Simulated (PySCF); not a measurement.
All values below come from B3LYP-D3(BJ)/def2-TZVP // BP86-D3(BJ)/def2-SVP (PySCF). All species are isolated molecules in the gas phase. One relaxed conformer stands for a flexible species; it need not be the lowest. B3LYP has the VWN-RPA correlation part, as in Gaussian. 

Reference species: [Hf(Cl)3(OCH3)] (neutral, multiplicity 1).

- LUMO = -1.64 eV
- mean distance from the central atom to its bonded neighbours = 2.243 Å

Changed species: [Hf(Cl)4] (0 of 4 Cl replaced by OCH3; the reference has 1 of 4 Cl replaced by OCH3).

Task: What does the change do to the LUMO and mean distance from the central atom to its bonded neighbours?

Result: the LUMO decreases by 0.81 eV, to -2.45 eV; the mean distance from the central atom to its bonded neighbours rises by 0.095 Å, to 2.338 Å.
